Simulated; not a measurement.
Correlation energies from several functionals, in hartree. Species: In3+ [Kr] 4d10; Pd [Kr] 4d10; Cd [Kr] 4d10 5s2; Au [Xe] 4f14 5d10 6s1; Rn [Rn]. Calculated with a radial shooting solver on a logarithmic mesh with Libxc functionals: non-relativistic Kohn-Sham, exchange-only LDA, spin-polarised, spherical densities, point nucleus. Every spin shell is full or empty, so the densities are truly spherical. Functionals are evaluated on that one density, not self-consistently.

| functional | In3+ | Pd | Cd | Au | Rn |
|---|---|---|---|---|---|
| PW92 | -4.5262 | -4.3376 | -4.5479 | -8.2009 | -8.9884 |
| VWN5 | -4.5463 | -4.3566 | -4.5677 | -8.2346 | -9.0240 |
| PZ | -4.5241 | -4.3355 | -4.5461 | -8.2070 | -8.9989 |
| Wigner | -2.4846 | -2.4549 | -2.5592 | -4.2574 | -4.6449 |
| Chachiyo | -4.4677 | -4.2783 | -4.4868 | -8.1100 | -8.8918 |
| PBEsol | -2.8454 | -2.7306 | -2.8675 | -5.4058 | -5.9489 |
| PW91 | -2.7224 | -2.6025 | -2.7338 | -5.1786 | -5.7020 |
| OP (B88) | -2.3321 | -2.2444 | -2.3486 | -4.1959 | -4.5770 |
| TPSS | -2.5197 | -2.4110 | -2.5334 | -4.8253 | -5.3168 |
| SCAN | -2.4973 | -2.4175 | -2.5388 | -4.8733 | -5.3452 |
| r2SCAN | -2.5107 | -2.4311 | -2.5543 | -4.8872 | -5.3653 |
| B95 | -3.0773 | -2.9180 | -3.0745 | -5.9777 | -6.6031 |
| Tao-Mo | -2.4330 | -2.3244 | -2.4436 | -4.7199 | -5.2000 |

Timing: 5 timed runs behind this needed 0.26 to 0.43 s of wall time each (median 0.31 s), on one thread (processor not recorded).
